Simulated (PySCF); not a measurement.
Constitutional and geometric isomers with formula CH3B3. Gas-phase values, no solvent. One relaxed conformer stands for each flexible species; it need not be the lowest. Strings in code marks are SMILES.

The four lowest singlet excitations (Tamm–Dancoff). Level of theory: PBE0-D3(BJ)/def2-TZVP run with PySCF. Excitations are Tamm–Dancoff values on a coarser integration grid. The basis has no diffuse functions, so Rydberg states are missing or too high.

```json
[
 {"state": "S1", "energy (eV)": "2.56", "wavelength (nm)": "484", "oscillator strength": "0.000"},
 {"state": "S2", "energy (eV)": "3.46", "wavelength (nm)": "359", "oscillator strength": "0.055"},
 {"state": "S3", "energy (eV)": "4.18", "wavelength (nm)": "297", "oscillator strength": "0.000"},
 {"state": "S4", "energy (eV)": "4.94", "wavelength (nm)": "251", "oscillator strength": "0.000"}
]
```

Task: Say which member gives these states.
(A) `B=C=BB`
(B) `B=BB=C`
(C) `BB1B=C1`
(D) `CB1B=B1`

Result: A, `B=C=BB`
